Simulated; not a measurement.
Reaction (ligand exchange at the Si–C bond): `O[SiH](F)C[SiH3]` + `CN[SiH2]Cl` → `CN([SiH2]Cl)[SiH](O)F` + `C[SiH3]`

Computed with an electronic-structure code on PBE0-D4/def2-TZVP structures; ΔE is electronic, products minus reactants. CBS: MP2 limit from def2 TZ/QZ plus the TZ coupled-cluster correction, frozen cores. This one scheme is used for every species. Functionals use def2-TZVPP. B3LYP here is the variant with VWN-RPA as its local correlation; programs differ in this. One conformer a species, not always the lowest.

Q: Is it downhill or uphill in electronic energy at CCSD(T)/CBS, and by how much? (Best estimate.)

A: the program gave: Downhill: ΔE = -0.65 eV.

Q: What do these levels give: ωB97M-V, B2PLYP, B3LYP, MP2/def2-TZVPP, HF/CBS(def2), CCSD/CBS(def2)? (An estimate is asked.)

A: the program gave: ωB97M-V -0.64, B2PLYP -0.62, B3LYP -0.57, MP2/def2-TZVPP -0.67, HF/CBS(def2) -0.63, CCSD/CBS(def2) -0.64 eV.

Largest T1 diagnostic among the species: 0.011.

In def2-TZVPP, CCSD(T) changes the Hartree–Fock value by −0.04 eV (the triples alone add −0.01 eV) and MP2 changes it by −0.05 eV. The D4 term adds −0.09 eV with B3LYP and −0.05 eV with PBE0; it sums over pairs of atoms, weighted by their polarisabilities, and B3LYP, whose exchange is more repulsive, gets the larger term.

Wall times of runs on species here: PBE0-D4/def2-TZVP vibrational analysis (2 runs), 18 s to 2.5 min each. They ran on 2 to 4 threads of Arm Neoverse V2 (where recorded). Some shared hosts; development build.
